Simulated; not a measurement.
Reactions of CH8O2Si2, SMILES `CO[SiH2][SiH2]O`.

Calculated with an electronic-structure code (gas phase, PBE0-D4/def2-TZVP geometries, no zero-point term in ΔE). CBS: MP2 limit from def2 TZ/QZ plus the TZ coupled-cluster correction, frozen cores. This one scheme is used for every species. Functionals use def2-TZVPP. B3LYP here is the variant with VWN-RPA as its local correlation; programs differ in this. For Ge outer-core shells are correlated without core-valence functions, which leaves a few kJ/mol of doubt a bond. Scalar relativity is left out up to krypton. One conformer a species, not always the lowest.

| reaction | B3LYP-D4 (kJ/mol) |
| --- | --- |
| `CO[SiH2][SiH2]O` → `O[SiH2]C[SiH2]O` | -130 |
| `CO[SiH2][SiH2]O` + `N#[C][GeH3]` → `CO[SiH2]C#N` + `O[SiH2][GeH3]` | -48 |
| `CO[SiH2][SiH2]O` + HCl → `CO[SiH2][SiH2]Cl` + H₂O | -15 |
| `CO[SiH2][SiH2]O` + `O=C[O][GeH3]` → `O=CO[SiH2][SiH2]O` + `C[O][GeH3]` | 0 |
| `CO[SiH2][SiH2]O` → `CO[SiH3]` + `O[SiH]` | 165 |

Problem. Give the CCSD(T)/CBS values in the same order. (Best estimate.)

Solution. The program gave: -143, -49, -19, 1, 169 kJ/mol.

Largest T1 diagnostic: 0.016, for `O[SiH]`.

Wall-clock times of runs on species here: PBE0-D4/def2-TZVP vibrational analysis (10 runs), 0.8 s to 3.3 min each. They ran on 2 to 4 threads of various Arm Neoverse and Intel Xeon processors (where recorded). Some shared hosts; development build.
